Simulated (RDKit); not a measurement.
Input for RDKit: UFF on H3NSSn (SMILES [NH2][Sn][SH]), a point of a torsion scan.

```python
from rdkit import Chem
from rdkit.Chem import AllChem, rdDetermineBonds

blocks = [
'''6

N    -1.47546804   -0.04470088    0.26670286
Sn    0.46093500    0.09975227    0.98107234
S     1.51954576   -1.06495716   -0.90861560
H    -2.05547781    0.76217705    0.07514778
H    -1.64617890   -0.68457701   -0.50229848
H     2.75482204   -1.12834156   -0.43055738
''',
]
mol = None
for b in blocks:
    f = Chem.MolFromXYZBlock(b)
    rdDetermineBonds.DetermineBonds(f, charge=0)
    mol = f if mol is None else Chem.CombineMols(mol, f)
Chem.SanitizeMol(mol)
print(Chem.MolToSmiles(Chem.RemoveHs(mol)))
ff = AllChem.UFFGetMoleculeForceField(mol, vdwThresh=100.0, ignoreInterfragInteractions=False)
e = ff.CalcEnergy()
print(f'UFF energy {e:.6f} kcal/mol')
```

Program output:

```
UFFTYPER: Warning: hybridization set to SP3 for atom 1
[H]/[S+]=[Sn-]/[NH2]
UFF energy 101.110316 kcal/mol
```

The run finished. As the printed SMILES shows, bond perception gave an Sn=S double bond with formal charges (S+, Sn−) in place of the single bond of [NH2][Sn][SH]. The UFF energy belongs to that bonding pattern and can't be trusted for the singly bonded molecule.

Cost: very roughly 0.020 core-seconds.
